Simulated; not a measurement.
Intended: Cl$_{2}$Mg, triplet, at a GFN2-xTB geometry (such geometries of metal compounds can be far from the true shape) (a higher spin typed on purpose: for a closed-shell molecule this is an excited state), the program with HF/def2-SV(P).

The input:
Input:
```yaml
crystal:
  periodic: [true, true, true]
  atoms:
    - {symbol: Mg, position_ang: [0.00000000, 0.00000000, 0.00000000]}
    - {symbol: Cl, position_ang: [0.00000000, 0.00000000, 2.37515771]}
    - {symbol: Cl, position_ang: [-0.00000000, -0.00000000, -2.37515771]}
basis:
  gaussian:
    orbitals: def2-SV_P_.json
hamiltonian:
  xc: hf
magnetization: {spin_polarized: true, initial_magnetization: 2}
```
The basis file holds def2-SV(P) in the JSON format of the Basis Set Exchange.

Output, abridged:

```
Error: YAML parse error: error: line 2 column 3: crystal: missing field `lattice` (a structure is typed as `lattice` and `atoms`, a molecule's as `atoms` in Å alone, or read from a run's directory, `checkpoint`)
 --> <input>:2:3
  |
1 | crystal:
2 |   periodic: [true, true, true]
  |   ^ crystal: missing field `lattice` (a structure is typed as `lattice` and `atoms`, a molecule's as `atoms` in Å alone, or read from a run's directory, `checkpoint`)
3 |   atoms:
4 |     - {symbol: Mg, position_ang: [0.00000000, 0.00000000, 0.0000000…
  |
```

Find the mistake and give the fix.

periodic was left true beside a Gaussian basis. The program stops before any SCF cycle: `Error: YAML parse error: error: line 2 column 3: crystal: missing field 'lattice' (a structure is typed as 'lattice' and 'atoms', a molecule's as 'atoms' in Å alone, or read from a run's directory, 'checkpoint')`. Mend: periodic: [false, false, false].
```diff
 crystal:
-  periodic: [true, true, true]
+  periodic: [false, false, false]
   atoms:
```
The mended run converges to -1118.22962 Eh.
